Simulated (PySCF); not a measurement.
Static response to an electric field

CH10OSi3.
Atom-mapped SMILES: `[CH3:1][SiH2:2][SiH2:3][O:4][SiH3:5]` (hydrogens: H6, H7, H8 on C1; H9, H10 on Si2; H11, H12 on Si3; H13, H14, H15 on Si5)

Structure used (PBE0-D3(BJ)/def2-SVP), in Å, numbered top down from 1:
```xyz
15
CH10OSi3 angstrom
C     -2.909   -0.078   -0.289
Si    -1.191    0.289    0.399
Si     0.385   -1.205   -0.498
O      1.909   -0.914    0.109
Si     3.029    0.277    0.377
H     -3.650    0.626    0.120
H     -3.226   -1.099   -0.026
H     -2.919    0.013   -1.386
H     -0.781    1.689    0.054
H     -1.189    0.179    1.893
H      0.024   -2.617   -0.169
H      0.399   -1.073   -1.992
H      4.130   -0.289    1.205
H      3.584    0.774   -0.919
H      2.399    1.425    1.100
```

Level: PBE0/def2-SVPD (PySCF), static field, nuclei fixed, core orbitals frozen in the response. The polarisability tensor in these axes (au):

```
x   116.90  -1.59   0.90
y    -1.59  93.59   4.84
z     0.90   4.84  90.36
```

Problem. What are the eigenvalues, a third of the trace, and Δα (Δα² = ½Σ(αi − αj)² over the three pairs)?

Solution. Principal values 86.78, 97.05 and 117.02 au; mean 100.29 au = 14.86 Å³ = 16.53 × 10⁻⁴⁰ C²·m²/J; Δα = 26.63 au (27 % of the mean).

Problem. What is the dipole moment, and where does it point?

Solution. (-1.04, 0.29, -0.30) D, 1.12 D in size, pointing from the negative to the positive side. Measured along this direction, the outermost atoms are H13 at the negative end and H6 at the positive end.

Problem. In a dilute gas of rigid molecules at 273 K, how does the orientational term μ²/3kT compare with the electronic polarisability?

Solution. In Gaussian units μ²/3kT = 11.17 Å³ against 14.86 Å³, a ratio of 0.75; the Debye molar polarisation (4π/3)N_A(α + μ²/3kT) is 65.7 cm³/mol, leaving out the vibrational part.

Problem. Along which axes do the principal values lie, and how far do the nuclei extend along each?

Solution. Largest value along (1.00, -0.06, 0.02), where the nuclei span 7.84 Å; middle along (0.04, 0.81, 0.59), 4.10 Å; least along (-0.05, -0.59, 0.81), 2.88 Å. The response follows the extents in order.

Problem. Molar refractivity from α?

Solution. Lorentz–Lorenz: R = (4π/3)N_A α = 2.5225 cm³/(mol·Å³) × 14.86 Å³ = 37.5 cm³/mol, in the limit of long wavelengths.

One conformer (not necessarily the lowest) at the PBE0-D3(BJ)/def2-SVP geometry, without solvent, vibrations or thermal averaging.

These values come from a run that also computed excited states. Rough CPU time on one thread of a shared machine: about 60 s.

Run time: the TDDFT PBE0/def2-SVPD run behind this (15 atoms in its input) took 60 s on one thread (processor not recorded).
